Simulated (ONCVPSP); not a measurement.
Before and after: ONCV potential for At (Z = 85)

At (Z = 85), optimised norm-conserving Vanderbilt (ONCV), made with ONCVPSP 4.0.1 (LDA (Perdew-Zunger), fully relativistic). Core [Xe] 4f14, reference 5d10 6s2 6p4 (charge +1). Waves: 6s: rc 1.60 bohr, ncon 4, nbas 8, qcut 3.1 1/bohr, 2 projectors, debl 0.8 Ha; 6p: rc 2.20 bohr, ncon 5, nbas 9, qcut 3.3 1/bohr, 3 projectors, debl 3.4 Ha; 5d: rc 1.30 bohr, ncon 3, nbas 8, qcut 12.2 1/bohr, 2 projectors, debl 2.1 Ha. Local part: polynomial inside 1.15 bohr (lpopt 4, dvloc0 0 Ha). Core correction: Teter function, fcfact 5.75, rcfact 1.5.

Open shells are filled in proportion to 2j + 1.

In the s channel the program set the typed energies aside and used -1.030, 0.250 Ha.

All-electron outer shells of the reference configuration (LDA (Perdew-Zunger), scalar-relativistic, ld1.x):

```json
{"shell": "5s", "level (eV)": "-195.76", "outermost node (bohr)": "0.43", "outermost maximum (bohr)": "0.74"}
{"shell": "5p", "level (eV)": "-125.93", "outermost node (bohr)": "0.46", "outermost maximum (bohr)": "0.81"}
{"shell": "5d", "level (eV)": "-48.71", "outermost node (bohr)": "0.49", "outermost maximum (bohr)": "0.97"}
{"shell": "6s", "level (eV)": "-28.18", "outermost node (bohr)": "0.93", "outermost maximum (bohr)": "1.70"}
{"shell": "6p", "level (eV)": "-14.70", "outermost node (bohr)": "1.07", "outermost maximum (bohr)": "2.11"}
```

Change: core correction Teter function, fcfact 5.75, rcfact 1.42.

Cutoffs: the cutoffs (Ha) at which the residual kinetic energy of the hardest occupied pseudo-wave falls to 1 and 0.1 mHa per electron; they do not see the model core or the augmentation charge, which bear on the density cutoff. Errors are all-electron minus pseudo energies relative to the spin-unpolarised reference configuration.

Task: What does the change do?

Result: The potential gets neither clearly harder nor softer (30 Ha and 51 Ha → 30 Ha and 51 Ha); both files keep a bound ghost (s); of the 4 tests that both files solve, the error grows in 2 and shrinks in 0 by more than 15 % and 0.3 meV (median size 0.2 → 0.6 meV). A model core, the more so a compact one, raises the density cutoff, which this test does not measure.

| quantity | base | changed |
| --- | --- | --- |
| cutoff, loose | 30 Ha | 30 Ha |
| cutoff, tight | 51 Ha | 51 Ha |
| bound ghosts | s | s |
| GHOST(+) flags under 300 eV | p3/2 at 149.3 eV, p1/2 at 188.8 eV | p3/2 at 149.3 eV, p1/2 at 188.8 eV |
| error for 5d10 6s2 6p5, meV [ΔE -10.92 eV] | +0.3 | +0.4 |
| error for 5d10 6s2 6p3, meV [ΔE 19.20 eV] | +0.2 | +0.8 |
| error for 5d10 6s2 6p2, meV [ΔE 47.43 eV] | +1.1 | +4.8 |
| error for 5d10 6s2 6p4.5, meV [ΔE -6.44 eV] | +0.1 | +0.1 |
| s: phases at 1.62 bohr within 0.05 rad from the reference energy up to (Ha; the scan ends near 5) | to the end of the scan | to the end of the scan |
| p3/2: phases at 2.24 bohr within 0.05 rad from the reference energy up to (Ha; the scan ends near 5) | to the end of the scan | to the end of the scan |
| p1/2: phases at 2.24 bohr within 0.05 rad from the reference energy up to (Ha; the scan ends near 5) | to the end of the scan | to the end of the scan |
| d5/2: phases at 1.32 bohr within 0.05 rad from the reference energy up to (Ha; the scan ends near 5) | to the end of the scan | to the end of the scan |
| d3/2: phases at 1.32 bohr within 0.05 rad from the reference energy up to (Ha; the scan ends near 5) | to the end of the scan | to the end of the scan |
| rms error of d²Exc/dni dnj with the model core, mHa | 3.07 | 3.55 |

 A true bound ghost makes a file unfit for plane-wave use even where its test errors are small: the radial tests pick states by their node count and pass the ghost by.

Timing: two timed runs behind this took 6.3 s of wall time each, on one thread (processor not recorded).
